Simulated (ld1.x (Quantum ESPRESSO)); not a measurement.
## Pseudopotential generation for V (Z = 23): PAW, LDA (PZ), scalar-relativistic.

ld1.x (Quantum ESPRESSO) 7.5 input, shortened:

```
&input
   title='V', zed=23., rel=1, dft='PZ', iswitch=3,
   config='[Ar] 3d3 4s0 4p0'
 /
 &inputp
   pseudotype=3, lpaw=.true., tm=.true., lloc=-1, rcloc=1.95,
   nlcc=.true., new_core_ps=.true., rcore=1.30,
   which_augfun='GAUSS', rmatch_augfun=1.20
 /
6
4S  1  0   0.00   0.00  1.55  2.10  0.0
4S  1  0   0.00   1.55  1.55  2.10  0.0
4P  2  1   0.00   0.00  1.85  2.55  0.0
4P  2  1   0.00   1.25  1.85  2.55  0.0
3D  3  2   3.00   0.00  1.40  1.70  0.0
3D  3  2   0.00  -1.15  1.40  1.70  0.0
 &test
   configts(1)='3d3 4s0 4p0'
 /
```

All-electron outer shells of the reference configuration (LDA (PZ), scalar-relativistic, ld1.x):

```csv
shell,level (eV),outermost node (bohr),outermost maximum (bohr)
3p,-60.57,0.35,0.84
3d,-21.59,–,0.88
4s,-17.89,1.16,2.43
4p,-12.94,1.27,2.86
```

Results:

| Property | Result |
| --- | --- |
| Configuration tests | test run stopped at test 9 of 9 (negative rho), 4 before it not solved; not counted: 3d3.5 4s1.5 4p0 (solver errors, printed error -164 eV); 3d3 4s1 4p0 (solver errors, printed error -82.7 eV); 3d3 4s2 4p0 (solver errors, printed error -12.8 eV); 1 more |
| Lowest eigenvalue of the overlap operator | -0.28 (s channel); it is negative, so in a basis up to 400 Ry S is not positive definite and the file is unfit for use |

The ghost test of this file was not conclusive. Its overlap operator is not positive definite in a basis up to 400 Ry (lowest eigenvalue s -0.28), so the file is unfit for use: the generalised eigenproblem breaks down once the basis is large enough, and its test numbers describe a broken file.

Generation and tests took about 2.6 s on one core of a shared server CPU.
